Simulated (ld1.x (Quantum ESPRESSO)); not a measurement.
## Logarithmic derivatives: actinium, ultrasoft

Ac, ultrasoft, made with ld1.x (Quantum ESPRESSO) 7.5 (PBE, fully relativistic). Core [Xe] 4f14 5d10, reference 6s2 6p6 6d1 7s2 7p0. Waves: 6s (bound): rcut 2.00, rcutus 2.50 bohr; 7s (bound): rcut 2.00, rcutus 2.50 bohr; 6p (bound): rcut 2.95, rcutus 3.40 bohr; 7p (bound, empty): rcut 2.95, rcutus 3.40 bohr; 6d (bound): rcut 2.35, rcutus 2.95 bohr; 6d channel at 0.15 Ry: rcut 2.35, rcutus 2.95 bohr; 5f channel at 0.05 Ry: rcut 2.45, rcutus 2.95 bohr; 5f channel at 2.55 Ry: rcut 2.45, rcutus 2.95 bohr. Local part: all-electron potential smoothed inside 3.00 bohr (lloc = -2). Core correction: a·sin(br)/r model core, default radius (core density twice the valence density). Augmentation charge: built from norm-conserving waves at rcut, not smoothed further.

Open shells are filled in proportion to 2j + 1 (rel_dist='average').

The phase is arctan(r·u′/u) with u = r·R(r), unwrapped; energies in Ry, scanned from -5 to 5 Ry. A pole is an energy at which the radial function vanishes at the test radius. The pseudo phase is shifted by a multiple of π to meet the all-electron one at the reference energy, and phase errors are pseudo minus all-electron; the curves can meet again beyond the range given. Levels narrower than the energy grid can be missing from the lists of poles. n/a: not evaluated, since a narrow level or a reset projector energy made the automatic matching unsafe.

```tsv
channel	radius (bohr)	reference energy (Ry)	poles, all-electron	poles, pseudo	unbroken range about the reference energy with phases within 0.05 rad	phase error 1 Ry above the reference energy (rad)
s	3.69	-0.29	-2.95, 1.19	-2.81, -1.41, 2.02	not even at the reference energy	+0.191
p1/2	3.69	-0.11	-1.79, 1.97	-1.67	not even at the reference energy	+2.102
p3/2	3.69	-0.08	-1.24, 2.52	-1.13	n/a	n/a
d3/2	3.69	-0.18	0.35, 4.19	0.42, 4.18	not even at the reference energy	+0.023
d5/2	3.69	-0.15	0.44, 4.34	0.51, 4.35	not even at the reference energy	+0.021
f5/2	3.69	0.05	0.10, 2.68	0.24	not even at the reference energy	-2.466
f7/2	3.69	0.05	0.14, 2.72	0.29	not even at the reference energy	-2.523
```

A Bessel basis up to 400 Ry misses an occupied level by 1.05 Ry, so cutoffs and ghosts were not judged. The potential misses its own reference levels by up to 1.9 eV, so it is not fit for use.

Phases in the d5/2 channel:

```
E (Ry)  all-electron  pseudo
 -5.00         1.447   1.446
 -4.74         1.443   1.443
 -4.48         1.439   1.439
 -4.22         1.435   1.435
 -3.96         1.430   1.430
 -3.70         1.425   1.425
 -3.44         1.419   1.419
 -3.18         1.412   1.412
 -2.92         1.405   1.404
 -2.66         1.395   1.395
 -2.40         1.385   1.385
 -2.14         1.372   1.372
 -1.88         1.356   1.355
 -1.62         1.334   1.334
 -1.36         1.305   1.305
 -1.10         1.261   1.262
 -0.84         1.186   1.189
 -0.58         1.019   1.032
 -0.32         0.393   0.493
 -0.06        -1.037  -0.930
  0.20        -1.439  -1.400
  0.46        -1.578  -1.553
  0.72        -1.660  -1.639
  0.98        -1.729  -1.707
  1.24        -1.807  -1.779
  1.50        -1.920  -1.878
  1.76        -2.141  -2.055
  2.02        -2.744  -2.506
  2.28        -3.801  -3.571
  2.54        -4.272  -4.202
  2.80        -4.451  -4.423
  3.06        -4.542  -4.528
  3.32        -4.599  -4.590
  3.58        -4.638  -4.633
  3.84        -4.668  -4.665
  4.10        -4.693  -4.691
  4.36        -4.714  -4.713
  4.62        -4.734  -4.734
  4.88        -4.754  -4.754
```

Time and hardware: the calculation behind this needed 5.4 s of wall time on one thread (processor not recorded).
